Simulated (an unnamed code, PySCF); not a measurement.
Precursor series Ti F-CH3. Gas-phase values, no solvent. One relaxed conformer stands for each flexible species; it need not be the lowest.

Quantity: redistribution energy (mixed species minus the weighted end members), in kcal/mol.

Level 1: frozen-core MP2/def2-TZVPP // BP86-D3(BJ)/def2-SVP (unnamed code)
Level 2: B3LYP/6-31G* (LANL2DZ on Ti) // BP86-D3(BJ)/def2-SVP (PySCF)
Level 3: BP86/6-31G* (LANL2DZ on Ti) // BP86-D3(BJ)/def2-SVP (PySCF)
Level 4: PBE/6-31G* (LANL2DZ on Ti) // BP86-D3(BJ)/def2-SVP (PySCF)

```csv
species,level 1,level 2,level 3,level 4
2 of 4 F replaced by CH3: [Ti(F)2(CH3)2],-6.68,-10.1,-8.91,-8.81
3 of 4 F replaced by CH3: [Ti(F)(CH3)3],-4.47,-6.88,-6.06,-5.97
1 of 4 F replaced by CH3: [Ti(F)3(CH3)],-5.51,-8.41,-7.31,-7.25
```
